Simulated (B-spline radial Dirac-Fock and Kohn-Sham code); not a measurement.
## Scattering functions of Es⁷⁰⁺

System: einsteinium as Es⁷⁰⁺, [Ar] 3d10 4s1.

Model: Dirac-Fock densities. Program: a radial finite-basis atomic code. f₀ is the Fourier transform of the spherical electron density, S the Waller-Hartree incoherent function, and s = sin θ/λ. The electron scattering factor follows from the Mott-Bethe formula f_e = 0.023934 Å⁻¹·(Z − f₀)/s².

```
s (Å⁻¹)      f₀       S  f_e (Å)
      0  29.000   0.000        –
   0.09  28.974   0.026  206.913
   0.11  28.962   0.039  138.537
   0.13  28.946   0.055   99.211
   0.16  28.919   0.082   65.520
   0.19  28.886   0.116   46.485
   0.23  28.833   0.169   31.746
   0.27  28.770   0.232   23.057
   0.33  28.657   0.344   15.460
   0.39  28.523   0.477   11.090
   0.47  28.312   0.683    7.659
   0.57  27.997   0.984    5.230
   0.69  27.550   1.400    3.592
   0.83  26.940   1.949    2.504
      1  26.089   2.682    1.745
    1.2  24.958   3.609    1.231
   1.44  23.468   4.769    0.872
   1.74  21.488   6.245    0.613
   2.09  19.144   7.955    0.438
   2.52  16.392   9.970    0.311
   3.04  13.447  12.182    0.222
   3.66  10.631  14.444    0.158
    4.4   8.250  16.695    0.112
```

f₀ starts at the number of electrons, 29, and has fallen to half at s ≈ 2.85 Å⁻¹. The sum of ⟨r²⟩ over the electrons is 0.4311 bohr². For an ion f_e diverges as s goes to zero, because of the net charge.

Values without a named source are computed, but for edge energies of neutral atoms, which are taken from tables.
